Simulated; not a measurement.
Trial structure: Zn(Et)(SH), ligands placed rigidly round Zn1: bent 120, second arrangement.

```xyz
10

Zn     1.4893     0.1609    -0.7745
C     -0.2901     0.1609     0.2528
C     -1.5127    -0.1093    -0.6149
H     -0.3973     1.1299     0.7371
H     -0.2320    -0.5875     1.0408
H     -1.4625    -1.0895    -1.0848
H     -1.6239     0.6413    -1.3971
H     -2.4130    -0.0803     0.0016
S      3.4895     0.1609     0.3803
H      2.9527    -0.3873     1.4587
```
Charge 0, spin multiplicity 1.

Does this structure survive relaxation with PBE0/def2-TZVP, restricted, and what comes out?

After 29 energy evaluations the energy has fallen by 21.5 kcal/mol and the intended bonds are there, in a shape that is linear. The end point (C1): probably a shallow saddle point (27i cm⁻¹; another run reaches a lower structure with the same bonds).

Final distances Zn1–C2 1.950 Å, Zn1–S9 2.182 Å; angles at Zn1 179°.

Bonds are judged by distance (1.2 times the sum of covalent radii, 1.32 for bridging hydrogen, 1.5 where pieces are held stiffly; atoms across a flat four-ring of two O, N, S or halogen bridges, and doubly bridged s-block atoms, are not joined).
